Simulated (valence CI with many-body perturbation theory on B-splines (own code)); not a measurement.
## Mc⁸⁴⁺: calculated level list

Calculated by relativistic CI+MBPT: three valence electrons over a frozen Dirac-Fock core [Ar] 3d10, radial functions for each j: 11 s, 11 p, 10 d, 8 f, 5 g, 2 h, with the one-electron correlation potential Σ1 (screened to all orders), the two-electron term Σ2, the three-electron term Σ3, Breit, model QED; selected single and double excitations, second order for the rest, scaled by the run's own slope (own B-spline code, finite nucleus).

No measured spectrum was set against this ion. As an estimate, large intervals hold to a few tenths of a per cent, small ones and those within an open d or f shell to about a per cent. The list stops below the first excitations out of the core. The start configuration was taken from a lighter ion of the sequence.

Levels 46 to 90 of 96, with energies above the lowest level, (4s^2 4p1/2) J=1/2. "Leading %" is the weight of the configuration and term that name the level; weights of strongly mixed levels are sums over their largest components and can fall short. In the jj column 3d3/2^4 stands for four electrons in 3d with j = 3/2. Lifetimes count E1, E2, E3, M1 and M2 decay at the calculated energies, and are blank where another channel may lead or the interval is too uncertain; long ones can be off by a factor of two.

```csv
No.,Configuration,Term,J,E (eV),Leading %,Lifetime,Leading jj,Second component
46,4s.4p.4d,4F°,9/2,2954.1,100,90.6 ps,4s 4p3/2 4d5/2 (100 %),
47,4s.4p.4d,2D°,5/2,2974.4,45,99.8 fs,4s 4p3/2 4d5/2 (100 %),40 % 4s.4p.4d 4P°
48,4s.4p.4d,2F°,7/2,2983.1,49,137 fs,4s 4p3/2 4d5/2 (99 %),38 % 4s.4p.4d 4D°
49,4s.4p.4d,2D°,3/2,2986.1,46,123 fs,4s 4p3/2 4d5/2 (99 %),35 % 4s.4p.4d 2P°
50,4p2.4d,2F,5/2,2988.6,47,37.9 fs,4p1/2 4p3/2 4d3/2 (97 %),41 % 4p2.4d 4F
51,4p2.4d,4F,3/2,2993.2,42,28.1 fs,4p1/2 4p3/2 4d3/2 (100 %),25 % 4p2.4d 4D
52,4p2.4d,4D,1/2,2993.9,80,27.7 fs,4p1/2 4p3/2 4d3/2 (100 %),16 % 4p2.4d 2P
53,4s.4p.4d,2F°,7/2,2996.9,63,22.5 fs,4s 4p3/2 4d5/2 (100 %),29 % 4s.4p.4d 4D°
54,4p2.4d,2G,7/2,3000.9,57,28.6 fs,4p1/2 4p3/2 4d3/2 (99 %),25 % 4p2.4d 2F
55,4s.4p.4d,2P°,1/2,3005.9,82,235 fs,4s 4p3/2 4d5/2 (99 %),9 % 4s.4p.4d 4D°
56,4s.4p.4d,2P°,3/2,3012.5,72,21.8 fs,4s 4p3/2 4d5/2 (100 %),11 % 4s.4p.4d 4P°
57,4s.4p.4d,2D°,5/2,3017.8,60,22.1 fs,4s 4p3/2 4d5/2 (99 %),23 % 4s.4p.4d 2F°
58,4p2.4d,2D,3/2,3025.0,41,12.0 fs,4p1/2 4p3/2 4d3/2 (97 %),27 % 4p2.4d 2P
59,4p2.4d,2D,5/2,3026.5,37,12.8 fs,4p1/2 4p3/2 4d3/2 (96 %),18 % 4p2.4d 2F
60,4p2.4d,2P,1/2,3028.3,38,13.7 fs,4p1/2 4p3/2 4d3/2 (96 %),33 % 4p2.4d 4P
61,4s.4d2,4F,3/2,3095.4,71,11.1 fs,4s 4d3/2^2 (97 %),24 % 4s.4d2 2D
62,4s.4d2,4F,5/2,3108.3,35,9.68 fs,4s 4d3/2^2 (94 %),28 % 4s.4d2 2F
63,4s.4d2,4P,1/2,3120.9,46,10.3 fs,4s 4d3/2^2 (95 %),35 % 4s.4d2 2S
64,4p2.4d,4D,7/2,3188.9,49,29.8 fs,4p1/2 4p3/2 4d5/2 (99 %),34 % 4p2.4d 4F
65,4p2.4d,2G,9/2,3194.3,63,45.3 fs,4p1/2 4p3/2 4d5/2 (95 %),32 % 4p2.4d 4F
66,4p2.4d,2P,3/2,3201.0,50,31.9 fs,4p1/2 4p3/2 4d5/2 (98 %),22 % 4p2.4d 4P
67,4p2.4d,2D,5/2,3203.3,39,33.8 fs,4p1/2 4p3/2 4d5/2 (96 %),28 % 4p2.4d 2F
68,4p2.4d,4P,5/2,3219.1,46,29.0 fs,4p1/2 4p3/2 4d5/2 (98 %),27 % 4p2.4d 2D
69,4p2.4d,2F,7/2,3220.3,65,37.3 fs,4p1/2 4p3/2 4d5/2 (94 %),18 % 4p2.4d 4F
70,4p2.4d,2D,3/2,3227.4,59,31.3 fs,4p1/2 4p3/2 4d5/2 (96 %),19 % 4p2.4d 2P
71,4p2.4d,2P,1/2,3227.5,52,39.9 fs,4p1/2 4p3/2 4d5/2 (96 %),38 % 4p2.4d 2S
72,4s.4d2,4F,7/2,3277.9,34,47.3 fs,4s 4p3/2 4f5/2 (54 %),19 % 4s.4p.4f 4F
73,4s.4p.4f,4F,5/2,3281.8,28,45.7 fs,4s 4p3/2 4f5/2 (53 %),26 % 4s.4d2 4F
74,4s.4d2,2G,9/2,3283.7,31,38.8 fs,4s 4p3/2 4f5/2 (57 %),28 % 4s.4p.4f 2G
75,4s2.5s,2S,1/2,3284.8,99,7.45 fs,4s^2 5s (99 %),
76,4s.4p.4f,4D,3/2,3289.9,32,49.7 fs,4s 4p3/2 4f5/2 (59 %),27 % 4s.4d2 4P
77,4p.4d2,4G°,5/2,3290.0,50,72.8 fs,4p1/2 4d3/2^2 (100 %),37 % 4p.4d2 2F°
78,4s.4p.4f,4D,1/2,3296.6,100,494 fs,4s 4p3/2 4f5/2 (100 %),
79,4s.4d2,4P,3/2,3297.0,59,33.0 fs,4s 4d3/2 4d5/2 (63 %),25 % 4s.4p.4f 4D
80,4s.4d2,2G,7/2,3297.8,38,20.5 fs,4s 4d3/2 4d5/2 (64 %),23 % 4s.4p.4f 2G
81,4s.4d2,4F,5/2,3298.2,24,35.1 fs,4s 4d3/2 4d5/2 (55 %),22 % 4s.4d2 4P
82,4s.4d2,4F,7/2,3299.8,41,33.1 fs,4s 4d3/2 4d5/2 (50 %),21 % 4s.4p.4f 4F
83,4s.4d2,2F,5/2,3306.4,42,19.1 fs,4s 4d3/2 4d5/2 (69 %),14 % 4s.4p.4f 2F
84,4s.4d2,2P,3/2,3314.4,40,19.8 fs,4s 4d3/2 4d5/2 (78 %),19 % 4s.4d2 2D
85,4s.4d2,2G,9/2,3318.0,40,32.4 fs,4s 4d3/2 4d5/2 (53 %),22 % 4s.4p.4f 4G
86,4s.4d2,2P,1/2,3320.4,65,17.0 fs,4s 4d3/2 4d5/2 (95 %),30 % 4s.4d2 4P
87,4s.4p.4f,2F,5/2,3322.1,47,20.2 fs,4s 4p3/2 4f5/2 (72 %),14 % 4s.4d2 2F
88,4p.4d2,2P°,1/2,3324.2,50,24.4 fs,4p1/2 4d3/2^2 (100 %),35 % 4p.4d2 4D°
89,4s.4p.4f,2D,3/2,3328.6,61,19.5 fs,4s 4p3/2 4f5/2 (85 %),17 % 4s.4p.4f 4F
90,4p.4d2,2D°,3/2,3330.1,43,12.0 fs,4p1/2 4d3/2^2 (100 %),32 % 4p.4d2 4F°
```

Where two levels of one J and parity lie close, their mixing, g and order are uncertain.

Cost: the calculation behind this took 81 s on one thread of Arm Neoverse V1. The host was shared with other jobs.
